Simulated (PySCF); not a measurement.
## Spinor energies of Np⁵⁵⁺ (neptunium, charge +55)

Start: [Kr] 4d2; 4d3/2 filled at m_j = +1/2, +3/2. Calculated with PySCF 2.14 in an uncontracted even-tempered set (16 s from 8.9 bohr⁻², ratio 2.8; 14 p from 12 bohr⁻², ratio 2.8; 9 d from 12 bohr⁻², ratio 2.8; 3 f from 42 bohr⁻², ratio 3): generalised Hartree-Fock with the X2C-1e Hamiltonian and a Gaussian nucleus; one run each with spin-orbit coupling (SO) switched off, then screened by Boettger's factors.

| spinor shell | electrons | ε, spin-free (eV) | ε, screened SO (eV) | weight of nominal j (screened SO) | rms radius, screened SO (bohr) |
| --- | --- | --- | --- | --- | --- |
| 1s1/2 | 2 | -122468.2 | -122379.3 | 1.000 | 0.0150 |
| 2s1/2 | 2 | -25632.6 | -25601.9 | 1.000 | 0.0608 |
| 2p1/2 | 2 | -21801.2 | -24789.2 | 1.000 | 0.0509 |
| 2p3/2 | 4 | -21801.2 | -20740.2 | 1.000 | 0.0606 |
| 3s1/2 | 2 | -8727.9 | -8716.1 | 1.000 | 0.154 |
| 3p1/2 | 2 | -7640.8 | -8355.4 | 1.000 | 0.146 |
| 3p3/2 | 4 | -7640.8 | -7376.0 | 1.000 | 0.164 |
| 3d3/2 | 4 | -6713.9 | -6829.9 | 1.000 | 0.142 |
| 3d5/2 | 6 | -6713.9 | -6626.3 | 1.000 | 0.146 |
| 4s1/2 | 2 | -4042.4 | -4038.0 | 1.000 | 0.322 |
| 4p1/2 | 2 | -3649.0 | -3888.0 | 1.000 | 0.315 |
| 4p3/2 | 4 | -3649.0 | -3558.5 | 1.000 | 0.341 |
| 4d3/2 | 2 | -3304.0 | -3339.2 | 0.999 | 0.325 |

| quantity | spin-free | screened SO |
| --- | --- | --- |
| E (hartree) | -26407.22028 | -26501.50044 |
| M_J | 2 | 2 |
| ⟨J²⟩ | 8.001 | 6.004 |
| ⟨L²⟩ | 12.001 | 10.208 |
| ⟨S²⟩ | 2.000 | 1.690 |

Each row is a mean over spinors that exchange with the open shell spreads.

Breit and QED terms are absent; they matter most for the inner s and p1/2 levels.

Densities and radii are taken from the X2C orbitals without a picture-change correction, which distorts them close to the nucleus.

Without spin-orbit coupling the j labels of p, d and f shells carry no meaning; the spin-free column gives the mean over the occupied spinors of each nl shell, and its ⟨J²⟩ belongs to a mixture of degenerate components.

Of two timed runs behind this, the shorter needed 7.3 s of wall time and the longer 19 s, on one thread of Arm Neoverse V1. The hosts were shared with other jobs. Work shared with other runs, such as the integrals, isn't counted.
